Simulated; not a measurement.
The numbers below are computed, except where a source is named.
Sb2+, configuration [Kr] 4d10 5s1.75 5p1 6p0.25 (fractional occupations, a model configuration). Code: a radial shooting solver on a logarithmic mesh with Libxc functionals. Model: Dirac Kohn-Sham, RPBE, spin-unpolarised, spherical densities, finite nucleus; open shells fill j = l - 1/2 first; Fermi nuclear charge, rms radius 4.6802 fm.

Spin-orbit splittings of the eigenvalues, e(l+1/2) - e(l-1/2), with zeta = 2 splitting/(2l+1) and mean radii in bohr:

| shell | occ. | splitting (eV) | zeta (eV) | <r> j=l-1/2 | <r> j=l+1/2 |
|---|---|---|---|---|---|
| 2p | 6 | 251.8 | 167.9 | 0.1033 | 0.1087 |
| 3p | 6 | 46.47 | 30.98 | 0.3208 | 0.3321 |
| 3d | 10 | 9.657 | 3.863 | 0.3033 | 0.3069 |
| 4p | 6 | 8.574 | 5.716 | 0.8323 | 0.8612 |
| 4d | 10 | 1.251 | 0.5004 | 1.016 | 1.028 |
| 5p | 1 | 0.8967 | 0.5978 | 2.423 | 2.507 |
| 5d | 0 | 0.07384 | 0.02954 | 3.811 | 3.842 |
| 6p | 0.25 | 0.2042 | 0.1361 | 5.597 | 5.728 |

The run behind this took 0.2 s of wall time on one thread of Arm Neoverse N1. The host was shared, so the time is rough.
